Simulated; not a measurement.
Geometry (Å), basis cc-pV(T+d)Z:
```xyz
5

Si    -0.11769    -0.23258    -0.42093
Cl     2.20991     0.08070     0.41487
Cl    -2.14588     0.04290     0.01046
H      0.45605     0.93973     0.48027
H      0.10311     0.21537    -1.81775
```

Output of a run of the program:

```
WARN dft: RAYON_NUM_THREADS=1 ignored (pool sized by the plan → 1); use --threads N
Functional definition: PBE
integrals: 0.17 GiB planned
869 factors; integrals over basis functions are off by at most 8.7e-4 eV
mean field: 0.50 GiB planned
mean field evaluation 1: about -32940.3597 eV, gradient 1.1e1 eV
mean field evaluation 2: about -32940.3561 eV, gradient 1.1e1 eV
mean field evaluation 4: about -32941.0576 eV, gradient 5.7e0 eV
mean field evaluation 8: about -32941.2457 eV, gradient 2.5e-1 eV
mean field evaluation 16: about -32941.2461 eV, gradient 7.3e-5 eV
mean field -32941.24611507 eV, -1210.5684663504 hartree, gradient 2.2e-6 eV, S^2 2.003619; 0 other end points of the search recorded, 0 dependent functions left out
15 core orbitals not correlated
reference -32899.96897627 eV, -1209.0515594781 hartree; 11, 9 occupied and 119, 121 virtual orbitals, 869 factors
Total energy: -32923.54520608 eV, -1209.9179699430 hartree
```

**Question.** Write an input that produces this run.

**Answer.** Several could match; the one computed here: 
```yaml
crystal:
  periodic: [false, false, false]
  atoms:
    - {symbol: Si, position_ang: [-0.11768637, -0.23258415, -0.42092870]}
    - {symbol: Cl, position_ang: [2.20991103, 0.08069754, 0.41486555]}
    - {symbol: Cl, position_ang: [-2.14588497, 0.04289548, 0.01045670]}
    - {symbol: H, position_ang: [0.45605235, 0.93973109, 0.48026969]}
    - {symbol: H, position_ang: [0.10311367, 0.21536551, -1.81774620]}
basis:
  gaussian:
    orbitals: cc-pV_T+d_Z.json
hamiltonian:
  xc: pbe
magnetization: {spin_polarized: true, initial_magnetization: 2}
correlation: {method: rpa, electrons: outside_noble_gas}
``` A basis named .json is the Basis Set Exchange file of that set.

Keys are those of the program.
